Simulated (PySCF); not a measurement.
**How methods differ on the ionisation energy of At⁷²⁺**

At⁷²⁺ [Ne] 3s2 3p1 (2P) → At⁷³⁺ [Ne] 3s2 (1S), as a difference of total energies. All numbers are calculated (PySCF 2.14, scalar relativity by spin-free X2C-1e, in an uncontracted even-tempered set (17 s from 23 bohr⁻², ratio 2.5; 12 p from 30 bohr⁻², ratio 2.5; 4 d from 110 bohr⁻², ratio 2.7; 4 f from 170 bohr⁻², ratio 2.7)). Correlated levels: outer shells: 1s2 frozen; virtual orbitals above 40 to 60 times the deepest correlated orbital energy dropped. The calculations carry no spin-orbit coupling.

| method | ionisation energy (eV) |
| --- | --- |
| UHF | 9002.7 |
| MP2 (outer shells) | 9003.5 |
| SCS-MP2 (outer shells) | 9003.4 |
| CCSD (outer shells) | 9003.6 |
| CCSD(T) (outer shells) | 9003.6 |

A first-order spin-orbit estimate (lowest level to lowest level, LS coupling) adds 427.3 eV.

Breit and QED terms and the two-electron picture change are absent.

First order in ζ underestimates the shift of j = l − 1/2 levels at high Z.

For comparison: 9500 ± 70 eV (theoretical estimate listed by NIST; NIST Atomic Spectra Database, ionization energies).
